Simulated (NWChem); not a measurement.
```
              SMILES  formula       geometry optimised at
-  -----------------  -------  --------------------------
A  [Be]([NH2])[GeH3]  BeGeNH5  B3LYP/6-31G* (spherical d)
B        [CH3][SnH3]    CH6Sn               PBE0/def2-SVP
C   [Mg]([NH2])[NH2]   MgN2H4               PBE0/def2-SVP
D         N[Se][SeH]   NH3Se2         PBE-D3(BJ)/def2-SVP
```

**Question.** Rank by dipole moment, lowest first, as NWChem gives it at CAM-B3LYP/def2-TZVP; def2 core potentials past Kr. Flexible species stand in one conformer each, which need not be the lowest.

**Answer.** C (0.00 D), B (0.72 D), D (1.63 D), A (2.59 D)
